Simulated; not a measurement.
# Nudged elastic band run: ClF₃GeH₂O

Input:

```yaml
crystal:
  periodic: [false, false, false]
  atoms:
    - { symbol: Ge, position_ang: [-0.145961, 0.228373, -0.158693] }
    - { symbol: F, position_ang: [-0.017796, 0.069523, 1.556447] }
    - { symbol: F, position_ang: [1.448014, 0.337202, -0.760297] }
    - { symbol: O, position_ang: [-1.046291, 1.653063, -0.586545] }
    - { symbol: H, position_ang: [-1.955269, 1.462672, -0.862391] }
    - { symbol: F, position_ang: [-0.914251, -1.185605, -0.7512] }
    - { symbol: Cl, position_ang: [1.687908, -2.653467, 1.641855] }
    - { symbol: H, position_ang: [1.086446, -1.623959, 2.140426] }
basis:
  gaussian: { orbitals: def2-SVP }
hamiltonian:
  xc: b3lyp
neb:
  order_check: false
  images: 7
  f_tol: 0.05
  max_iterations: 60
  final_atoms:
    - { symbol: Ge, position_ang: [0.36338885, -0.31318404, -0.6755665] }
    - { symbol: F, position_ang: [-0.99180471, -0.15367606, 2.28731915] }
    - { symbol: F, position_ang: [1.41478421, 0.12295663, -1.95640369] }
    - { symbol: O, position_ang: [-0.4346559, 1.11027249, -0.08787742] }
    - { symbol: H, position_ang: [-0.82597866, 0.94330913, 0.79223359] }
    - { symbol: F, position_ang: [-0.7212471, -1.48474598, -1.31663724] }
    - { symbol: Cl, position_ang: [1.51943277, -1.31564207, 0.85836947] }
    - { symbol: H, position_ang: [-0.18111947, -0.62148811, 2.31816463] }
  initial_path:
    images:
      - { positions_ang: [[-0.145961, 0.228373, -0.158693], [-0.017796, 0.069523, 1.556447], [1.448014, 0.337202, -0.760297], [-1.046291, 1.653063, -0.586545], [-1.955269, 1.462672, -0.862391], [-0.914251, -1.185605, -0.7512], [1.687908, -2.653467, 1.641855], [1.086446, -1.623959, 2.140426]] }
      - { positions_ang: [[-0.11009131, 0.17263923, -0.11790607], [-0.01049181, 0.04338264, 1.67583613], [1.48047138, 0.25818135, -0.7116184], [-0.99575011, 1.60450083, -0.57749009], [-1.91715092, 1.40446856, -0.83948671], [-0.88415339, -1.22827663, -0.70760154], [1.59684611, -2.4909856, 1.41891144], [0.98312006, -1.47610837, 2.07895724]] }
      - { positions_ang: [[-0.07422163, 0.11690546, -0.07711915], [-0.00318763, 0.01724228, 1.79522526], [1.51292876, 0.17916069, -0.6629398], [-0.94520923, 1.55593866, -0.56843518], [-1.87903284, 1.34626512, -0.81658242], [-0.85405578, -1.27094826, -0.66400308], [1.50578421, -2.3285042, 1.19596789], [0.87979412, -1.32825775, 2.01748847]] }
      - { positions_ang: [[-0.03835194, 0.06117168, -0.03633222], [0.00411656, -0.00889808, 1.91461439], [1.54538615, 0.10014004, -0.6142612], [-0.89466834, 1.50737649, -0.55938027], [-1.84091475, 1.28806168, -0.79367813], [-0.82395817, -1.31361988, -0.62040462], [1.41472232, -2.16602281, 0.97302433], [0.77646818, -1.18040712, 1.95601971]] }
      - { positions_ang: [[-0.00248225, 0.00543791, 0.00445471], [0.01142074, -0.03503844, 2.03400352], [1.57784353, 0.02111939, -0.56558259], [-0.84412745, 1.45881431, -0.55032537], [-1.80279667, 1.22985824, -0.77077384], [-0.79386057, -1.35629151, -0.57680616], [1.32366042, -2.00354141, 0.75008078], [0.67314225, -1.0325565, 1.89455095]] }
      - { positions_ang: [[0.08898553, -0.07421757, -0.16555059], [-0.23938562, -0.06469784, 2.09733243], [1.5370787, 0.0465787, -0.91328787], [-0.74175956, 1.37167886, -0.43471338], [-1.55859217, 1.15822096, -0.38002198], [-0.7757072, -1.38840513, -0.76176393], [1.37260351, -1.83156657, 0.77715295], [0.45957682, -0.9297894, 2.00045437]] }
      - { positions_ang: [[0.1804533, -0.15387306, -0.33555589], [-0.49019198, -0.09435725, 2.16066134], [1.49631387, 0.07203801, -1.26099314], [-0.63939167, 1.2845434, -0.31910139], [-1.31438766, 1.08658368, 0.01072987], [-0.75755383, -1.42051875, -0.9467217], [1.4215466, -1.65959174, 0.80422513], [0.24601139, -0.82702231, 2.10635779]] }
      - { positions_ang: [[0.27192108, -0.23352855, -0.5055612], [-0.74099835, -0.12401665, 2.22399024], [1.45554904, 0.09749732, -1.60869841], [-0.53702378, 1.19740794, -0.2034894], [-1.07018316, 1.01494641, 0.40148173], [-0.73940047, -1.45263236, -1.13167947], [1.47048968, -1.4876169, 0.8312973], [0.03244596, -0.72425521, 2.21226121]] }
      - { positions_ang: [[0.36338885, -0.31318404, -0.6755665], [-0.99180471, -0.15367606, 2.28731915], [1.41478421, 0.12295663, -1.95640369], [-0.4346559, 1.11027249, -0.08787742], [-0.82597866, 0.94330913, 0.79223359], [-0.7212471, -1.48474598, -1.31663724], [1.51943277, -1.31564207, 0.85836947], [-0.18111947, -0.62148811, 2.31816463]] }
```

Command:

```bash
$ dft run input.yaml --threads 4 --pin off --max-ram 5120MiB --backend cpu --events-out ev --progress --plain --runs-dir out
```

Output, in part (warnings, iteration lines, the closing report on the highest movable image, with atoms numbered from 0):

```
NEB end point (image 0): max|allowed force component| = 1.673e-2 eV/Å (the criterion of neb.relax_end_points is 1.000e-2)
NEB end point (image 8): max|allowed force component| = 2.199e-2 eV/Å (the criterion of neb.relax_end_points is 1.000e-2)
NEB iter   1: max|band force component| = 1.826e1 eV/Å  barrier→ = 2.8504 eV  barrier← = 3.0796 eV  Δτ_max = 0.2000 Å  (253 SCF iters)
NEB iter   2: max|band force component| = 1.752e0 eV/Å  barrier→ = 1.4687 eV  barrier← = 1.6979 eV  Δτ_max = 0.2000 Å  (216 SCF iters)
NEB iter   3: max|band force component| = 1.393e0 eV/Å  barrier→ = 1.1528 eV  barrier← = 1.3820 eV  Δτ_max = 0.2000 Å  (208 SCF iters)
NEB iter   4: max|band force component| = 1.103e0 eV/Å  barrier→ = 1.1079 eV  barrier← = 1.3371 eV  Δτ_max = 0.1571 Å  (215 SCF iters)
NEB iter   5: max|band force component| = 6.971e-1 eV/Å  barrier→ = 0.9104 eV  barrier← = 1.1396 eV  Δτ_max = 0.1398 Å  (208 SCF iters)
NEB iter   6: max|band force component| = 4.504e-1 eV/Å  barrier→ = 0.8914 eV  barrier← = 1.1205 eV  CI = image 4  Δτ_max = 0.1961 Å  (209 SCF iters)
NEB iter   7: max|band force component| = 3.622e-1 eV/Å  barrier→ = 1.0112 eV  barrier← = 1.2404 eV  CI = image 4  Δτ_max = 0.1378 Å  (211 SCF iters)
NEB iter   8: max|band force component| = 1.718e-1 eV/Å  barrier→ = 1.0070 eV  barrier← = 1.2362 eV  CI = image 4  Δτ_max = 0.0813 Å  (204 SCF iters)
NEB iter   9: max|band force component| = 1.085e-1 eV/Å  barrier→ = 1.0054 eV  barrier← = 1.2346 eV  CI = image 4  Δτ_max = 0.0334 Å  (206 SCF iters)
NEB iter  10: max|band force component| = 1.069e-1 eV/Å  barrier→ = 1.0000 eV  barrier← = 1.2292 eV  CI = image 4  Δτ_max = 0.0168 Å  (211 SCF iters)
NEB iter  11: max|band force component| = 1.032e-1 eV/Å  barrier→ = 0.9992 eV  barrier← = 1.2283 eV  CI = image 4  Δτ_max = 0.0336 Å  (213 SCF iters)
NEB iter  12: max|band force component| = 8.215e-2 eV/Å  barrier→ = 0.9969 eV  barrier← = 1.2261 eV  CI = image 4  Δτ_max = 0.0671 Å  (210 SCF iters)
NEB iter  13: max|band force component| = 8.024e-2 eV/Å  barrier→ = 0.9921 eV  barrier← = 1.2213 eV  CI = image 4  Δτ_max = 0.0670 Å  (206 SCF iters)
NEB iter  14: max|band force component| = 6.855e-2 eV/Å  barrier→ = 0.9874 eV  barrier← = 1.2166 eV  CI = image 4  Δτ_max = 0.0670 Å  (206 SCF iters)
NEB iter  15: max|band force component| = 6.988e-2 eV/Å  barrier→ = 0.9827 eV  barrier← = 1.2119 eV  CI = image 4  Δτ_max = 0.0670 Å  (206 SCF iters)
NEB iter  16: max|band force component| = 5.999e-2 eV/Å  barrier→ = 0.9772 eV  barrier← = 1.2064 eV  CI = image 4  Δτ_max = 0.0670 Å  (206 SCF iters)
NEB iter  17: max|band force component| = 6.496e-2 eV/Å  barrier→ = 0.9700 eV  barrier← = 1.1992 eV  CI = image 4  Δτ_max = 0.0670 Å  (206 SCF iters)
NEB iter  18: max|band force component| = 6.875e-2 eV/Å  barrier→ = 0.9603 eV  barrier← = 1.1895 eV  CI = image 4  Δτ_max = 0.0668 Å  (205 SCF iters)
NEB iter  19: max|band force component| = 6.121e-2 eV/Å  barrier→ = 0.9490 eV  barrier← = 1.1781 eV  CI = image 4  Δτ_max = 0.0674 Å  (204 SCF iters)
NEB iter  20: max|band force component| = 7.687e-2 eV/Å  barrier→ = 0.9382 eV  barrier← = 1.1674 eV  CI = image 4  Δτ_max = 0.0335 Å  (206 SCF iters)
NEB iter  21: max|band force component| = 6.789e-2 eV/Å  barrier→ = 0.9323 eV  barrier← = 1.1615 eV  CI = image 4  Δτ_max = 0.0336 Å  (204 SCF iters)
NEB iter  22: max|band force component| = 7.332e-2 eV/Å  barrier→ = 0.9271 eV  barrier← = 1.1563 eV  CI = image 4  Δτ_max = 0.0335 Å  (205 SCF iters)
NEB iter  23: max|band force component| = 7.223e-2 eV/Å  barrier→ = 0.9213 eV  barrier← = 1.1505 eV  CI = image 4  Δτ_max = 0.0336 Å  (205 SCF iters)
NEB iter  24: max|band force component| = 7.959e-2 eV/Å  barrier→ = 0.9162 eV  barrier← = 1.1454 eV  CI = image 4  Δτ_max = 0.0673 Å  (205 SCF iters)
NEB iter  25: max|band force component| = 8.493e-2 eV/Å  barrier→ = 0.9055 eV  barrier← = 1.1347 eV  CI = image 4  Δτ_max = 0.0934 Å  (205 SCF iters)
NEB iter  26: max|band force component| = 8.157e-2 eV/Å  barrier→ = 0.8949 eV  barrier← = 1.1241 eV  CI = image 4  Δτ_max = 0.0981 Å  (207 SCF iters)
NEB iter  27: max|band force component| = 6.210e-2 eV/Å  barrier→ = 0.8861 eV  barrier← = 1.1153 eV  CI = image 4  Δτ_max = 0.1140 Å  (207 SCF iters)
NEB iter  28: max|band force component| = 6.218e-2 eV/Å  barrier→ = 0.8800 eV  barrier← = 1.1092 eV  CI = image 4  Δτ_max = 0.0770 Å  (206 SCF iters)
NEB iter  29: max|band force component| = 4.221e-2 eV/Å  barrier→ = 0.8770 eV  barrier← = 1.1062 eV  CI = image 4  Δτ_max = 0.0413 Å  (203 SCF iters)
NEB iter  30: max|band force component| = 8.721e-2 eV/Å  barrier→ = 0.8755 eV  barrier← = 1.1047 eV  CI = image 4  Δτ_max = 0.1033 Å  (30 SCF iters)
NEB iter  31: max|band force component| = 4.728e-2 eV/Å  barrier→ = 0.8748 eV  barrier← = 1.1040 eV  CI = image 4  Δτ_max = 0.0000 Å  (403 SCF iters)
Total energy: -79256.25171182 eV, -2912.6135285925 hartree
Atom 0 at     0.067748    -0.261492    -0.254375 Å, force     0.000185     0.017931     0.020800 eV/Å
Atom 1 at    -0.803232    -0.518249     1.445116 Å, force    -0.002010    -0.003341    -0.012155 eV/Å
Atom 2 at     1.422970    -0.162681    -1.318542 Å, force    -0.001688    -0.009388    -0.006211 eV/Å
Atom 3 at    -0.525979     1.376910    -0.362305 Å, force     0.004355     0.000919     0.001014 eV/Å
Atom 4 at    -1.210905     1.541530     0.303366 Å, force     0.000526    -0.003656     0.001515 eV/Å
Atom 5 at    -0.818307    -1.561564    -0.947064 Å, force    -0.002873    -0.006995    -0.005190 eV/Å
Atom 6 at     1.683312    -1.164305     1.447745 Å, force    -0.002072     0.007261     0.000080 eV/Å
Atom 7 at     0.327193    -0.962346     1.905660 Å, force     0.003578    -0.002731     0.000148 eV/Å
Dipole moment:    -0.164593     0.137664     0.572947 e Å
```

It converged. The band force fell under the threshold earlier too, but the program's further tests of the path sent the band on. A vibrational analysis at the climbing image gives one clearly imaginary mode, 514i cm⁻¹: a first-order saddle point. The orbitals stay closed-shell, which can raise the energy where a bond breaks towards radicals; this wasn't checked here.

Final band (atoms are numbered from 1 in the order of the input):

```json
{"image": "0", "path coordinate (Å)": "0.00", "energy (eV)": "0.00", "Ge1–F2 (Å)": "1.73", "Cl7–H8 (Å)": "1.29", "Ge1–Cl7 (Å)": "3.86"}
{"image": "1", "path coordinate (Å)": "0.96", "energy (eV)": "0.00", "Ge1–F2 (Å)": "1.73", "Cl7–H8 (Å)": "1.29", "Ge1–Cl7 (Å)": "4.01"}
{"image": "2", "path coordinate (Å)": "1.91", "energy (eV)": "0.03", "Ge1–F2 (Å)": "1.73", "Cl7–H8 (Å)": "1.29", "Ge1–Cl7 (Å)": "3.99"}
{"image": "3", "path coordinate (Å)": "2.87", "energy (eV)": "0.32", "Ge1–F2 (Å)": "1.75", "Cl7–H8 (Å)": "1.30", "Ge1–Cl7 (Å)": "3.28"}
{"image": "4", "path coordinate (Å)": "3.82", "energy (eV)": "0.87", "Ge1–F2 (Å)": "1.93", "Cl7–H8 (Å)": "1.45", "Ge1–Cl7 (Å)": "2.51"}
{"image": "5", "path coordinate (Å)": "4.39", "energy (eV)": "0.25", "Ge1–F2 (Å)": "2.27", "Cl7–H8 (Å)": "1.86", "Ge1–Cl7 (Å)": "2.27"}
{"image": "6", "path coordinate (Å)": "4.95", "energy (eV)": "-0.12", "Ge1–F2 (Å)": "2.69", "Cl7–H8 (Å)": "2.15", "Ge1–Cl7 (Å)": "2.18"}
{"image": "7", "path coordinate (Å)": "5.52", "energy (eV)": "-0.22", "Ge1–F2 (Å)": "3.03", "Cl7–H8 (Å)": "2.33", "Ge1–Cl7 (Å)": "2.17"}
{"image": "8", "path coordinate (Å)": "6.09", "energy (eV)": "-0.23", "Ge1–F2 (Å)": "3.26", "Cl7–H8 (Å)": "2.35", "Ge1–Cl7 (Å)": "2.17"}
```

The run took 7.1 min on 4 threads of Arm Neoverse V2, on a shared host, peak memory 0.34 GiB.
